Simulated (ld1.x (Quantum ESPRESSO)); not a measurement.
**Pseudopotential generation for Er: TM semilocal, PBEsol, scalar-relativistic.**

```json
{
 "Element": "Er (Z = 68)",
 "Generator": "ld1.x (Quantum ESPRESSO) 7.5",
 "Type": "norm-conserving Troullier–Martins (semilocal form)",
 "Functional": "PBEsol",
 "Relativity": "scalar-relativistic",
 "Frozen core": "[Kr] 4d10 4f11",
 "Valence charge": "11",
 "Reference configuration": "5s2 5p6 5d2 6s1 6p0",
 "Partial waves": "5p (bound): rc 2.30 bohr; 5d (bound): rc 2.35 bohr; 5s (bound): rc 1.55 bohr",
 "Local potential": "the s channel",
 "Core correction": "a·sin(br)/r model core inside 0.70 bohr"
}
```

Occupied shells without a wave of their own: 6s. They enter only through the test configuration that unscreens the potential, and ld1.x also counts them in the model core charge.

All-electron outer shells of the reference configuration (PBEsol, scalar-relativistic, ld1.x):

| shell | level (eV) | outermost node (bohr) | outermost maximum (bohr) |
| --- | --- | --- | --- |
| 4d | -171.31 | 0.25 | 0.51 |
| 5s | -54.82 | 0.60 | 1.10 |
| 5p | -28.64 | 0.65 | 1.26 |
| 4f | -8.33 | – | 0.51 |
| 6s | -4.09 | 1.49 | 3.26 |
| 5d | -1.51 | 0.73 | 1.93 |
| 6p | -1.20 | 1.82 | 4.56 |

Q: Does the generator finish with these settings?

A: Yes, a potential is produced.

Q: Estimate the cutoffs (Ry, on a coarse ladder) from which the occupation-weighted sum of valence levels, in a spherical-Bessel basis at the reference potential, stays within 10 and 1 mRy of its value at 400 Ry.

A: 60 Ry and 110 Ry.

Q: Which valence shell sets the plane-wave cutoff?

A: 5s: its level needs 80 Ry to come within 1 mRy, against 55 Ry for 6s.

Q: Tests: 5s2 5p6 5d1 6s2 6p0; 5s2 5p6 5d1 6s1 6p0; 5s2 5p6 5d1 6s0 6p0; 5s2 5p6 5d0 6s0 6p0; 5s1 5p6 5d1 6s2 6p0; 5s2 5p5 5d1 6s2 6p0; 5s2 5p6 5d2 6s0 6p0. Which has the largest error in its energy relative to the reference configuration, and how large is it?

A: 5s2 5p6 5d0 6s0 6p0, with -1251 meV (all-electron minus pseudo) on +37.22 eV.

ld1.x takes every shell without a wave as core, so the model core holds the 6s electrons as well and exchange and correlation see them twice. This cancels in the reference configuration, but the file is broken for other ones, and its errors say nothing about a proper core correction.

Timing: the calculation behind this took 2 s of wall time on one thread (processor not recorded).
